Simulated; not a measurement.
Neutral thorium, 90 electrons, occupied as [Rn] 6d2 7s2. All-electron calculation, scalar-relativistic Kohn-Sham, r2SCAN, spin-unpolarised, spherical densities, finite nucleus; meta-GGA in the generalised Kohn-Sham scheme; Fermi nuclear charge, rms radius 5.7848 fm. Program: a radial shooting solver on a logarithmic mesh with Libxc functionals.

Normalised radial functions P(r) = r R(r), r in bohr:

```
   r/bohr * 5d, o 6s, + 7s (the largest magnitude, 1.2, reaches the edge; | marks zero, & curves that meet)
0.0005596                             &o
0.0007707                             &o
 0.001061                             &o
 0.001462                             *+o
 0.002013                             *+o
 0.002772                             *+o
 0.003817                             *+ o
 0.005257                             *+ o
 0.007182                             *+ o
  0.00989                             *+o
  0.01362                             &o
  0.01876                            o+*
  0.02583                          o +| *
  0.03557                         o  +|   *
  0.04899                          o +|     *
  0.06746                             &        *
   0.0929                             | +  o    *
   0.1279                             | +  o *
   0.1762                          * o+
   0.2426                *    o    +  |
   0.3341                *        o  +|
   0.4601                             | *+    o
   0.6337                             |   +      o         *
   0.8727                         o + |                          *
    1.192          o            +     |                  *
    1.642         o                +  |       *
    2.261                  o          | *   +
    3.114                          o  *           +
    4.288                             &           +
    5.905                             &      +
    8.132                             & +
     11.2                             &
```

5d: eigenvalue -92.710 eV, 2 radial nodes at r = 0.161, 0.443 bohr, <r> = 0.929 bohr, 90 % of the charge inside 1.35 bohr. 6s: eigenvalue -46.944 eV, 5 radial nodes at r = 0.0160, 0.0655, 0.168, 0.372, 0.816 bohr, <r> = 1.54 bohr, 90 % of the charge inside 2.19 bohr. 7s: eigenvalue -4.522 eV, 6 radial nodes at r = 0.0160, 0.0654, 0.168, 0.369, 0.792, 1.83 bohr, <r> = 4.10 bohr, 90 % of the charge inside 5.95 bohr.

Timing: the run behind this took 0.14 s of wall time on one thread (processor not recorded).
